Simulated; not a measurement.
SnHEt3 (C6H16Sn). Total charge 0; triplet. Geometry r2SCAN-D4/def2-SVP, that of the neutral singlet; atoms count from 1.

Cartesian coordinates in Å:
```
Sn 0.138 -0.283 0.165
H 0.803 -1.662 0.976
C -1.904 0.017 0.858
C -2.009 0.241 2.365
H -2.491 -0.864 0.548
H -2.313 0.876 0.300
H -3.055 0.388 2.686
H -1.613 -0.616 2.935
H -1.445 1.132 2.688
C 0.155 -0.659 -1.979
C -0.647 -1.893 -2.387
H 1.209 -0.752 -2.292
H -0.237 0.248 -2.471
H -0.620 -2.058 -3.478
H -0.258 -2.809 -1.911
H -1.708 -1.806 -2.101
C 1.358 1.457 0.635
C 2.823 1.300 0.235
H 1.263 1.647 1.718
H 0.899 2.323 0.126
H 3.417 2.196 0.486
H 3.297 0.445 0.746
H 2.937 1.132 -0.849
```

In the def2 sets Sn takes a core potential; there is no spin–orbit coupling. At PBE0-D4/def2-TZVP a singlet of charge 0 lies 6.13 eV below the triplet at the same geometry.

Question: Estimate the Mulliken populations from the PBE0/def2-TZVP orbitals of the program.

Answer: 
```
atom  charge (e)  spin (α − β)
 Sn1       -0.05          1.12
  H2       -0.05          0.02
  C3       -0.37          0.03
  C4       -0.36         -0.02
  H5        0.14          0.01
  H6        0.12          0.02
  H7        0.12          0.01
  H8        0.13          0.00
  H9        0.10          0.03
 C10       -0.36          0.05
 C11       -0.37          0.00
 H12        0.11          0.01
 H13        0.11          0.03
 H14        0.13          0.03
 H15        0.14          0.00
 H16        0.13         -0.01
 C17        0.25          0.20
 C18       -0.34         -0.05
 H19        0.02          0.16
 H20        0.01          0.17
 H21        0.15          0.08
 H22        0.12          0.04
 H23        0.11          0.05
```
Mulliken values depend strongly on the basis.

Question: Where does the spin sit?

Answer: Summed by element: Sn 1.12, H 0.67, C 0.22, of 2 unpaired in all. Largest on single atoms: Sn1 1.12, C17 0.20, H20 0.17.

Question: And the Mayer bond orders between heavy atoms (over 0.3)?

Answer: Sn1–C3 0.73 (2.18 Å); Sn1–C10 0.72 (2.18 Å); C3–C4 1.01 (1.53 Å); C10–C11 0.97 (1.53 Å); C17–C18 1.09 (1.53 Å).
